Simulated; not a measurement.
Reactions of `F[CH2][GeH2][GeH3]`.

Gas-phase electronic energies from the program, PBE0-D4/def2-TZVP geometries. CCSD(T)/CBS adds triple-zeta CCSD(T) − MP2 to the extrapolated MP2 energy (def2 sets, frozen cores). This one scheme is used for every species. For Ga, Ge, Se outer-core shells are correlated without core-valence functions, which leaves a few kJ/mol of doubt a bond. Scalar relativity is left out up to krypton. One conformer a species, not always the lowest.

```
                                                                             reaction  CCSD/CBS(def2) (eV)  CCSD(T)/CBS(def2) (eV)
           `F[CH2][GeH2][GeH3]` + `[GeH3][SeH]` → `[GeH3][Se][GeH3]` + `F[CH2][GeH3]`                -0.31                   -0.31
        `F[CH2][GeH2][GeH3]` + `C[SiH](O)O` → `O[SiH](O)[CH2][GeH3]` + `F[CH2][GeH3]`                 0.42                    0.41
   `F[CH2][GeH2][GeH3]` + `[SiH3][GeH3]` → `[GeH3][SiH2][GeH2][GeH3]` + fluoromethane                -0.62                   -0.63
                  `F[CH2][GeH2][GeH3]` + `ClBCl` → `Cl[B](Cl)[GeH3]` + `F[CH2][GeH3]`                 0.42                    0.41
`F[CH2][GeH2][GeH3]` + `C[SiH2][GaH2]` → `C[SiH]([GaH2])[GeH2][GeH3]` + fluoromethane                -0.66                   -0.69
                    `F[CH2][GeH2][GeH3]` + `FC1CO1` → `FC[C@@H]1O[C@H]1F` + digermane                -0.09                   -0.08
          `F[CH2][GeH2][GeH3]` + `O[SiH](F)S` → `O[SiH](F)[S][GeH3]` + `F[CH2][GeH3]`                -0.17                   -0.17
                                   `F[CH2][GeH2][GeH3]` + `CBS` → `CBSCF` + digermane                 0.15                    0.13
  `F[CH2][GeH2][GeH3]` + `O[Si](F)(Cl)Cl` → `F[Si](Cl)(Cl)[O][GeH3]` + `F[CH2][GeH3]`                -0.13                   -0.12
    `F[CH2][GeH2][GeH3]` + `N=C1O[SiH2]1` → `[GeH3]/[N]=C1\O[SiH2]1` + `F[CH2][GeH3]`                 0.23                    0.22
```

Largest T1 diagnostic: 0.017, for `N=C1O[SiH2]1`.

Wall-clock times of runs on species here (4 to 16 atoms): PBE0-D4/def2-TZVP relaxation (24 runs), 3.3 s to 4 min each on 2 to 4 threads, plus one NVIDIA H100 GPU for 5 of the runs; PBE0-D4/def2-TZVP vibrational analysis (20 runs), 7.5 s to 5.2 min each on 2 to 4 threads, plus one NVIDIA H100 GPU for 3 of the runs. They ran on various AMD EPYC, Arm Neoverse and Intel Xeon processors (where recorded). Some hosts and some GPUs were shared, and the program was a development build.
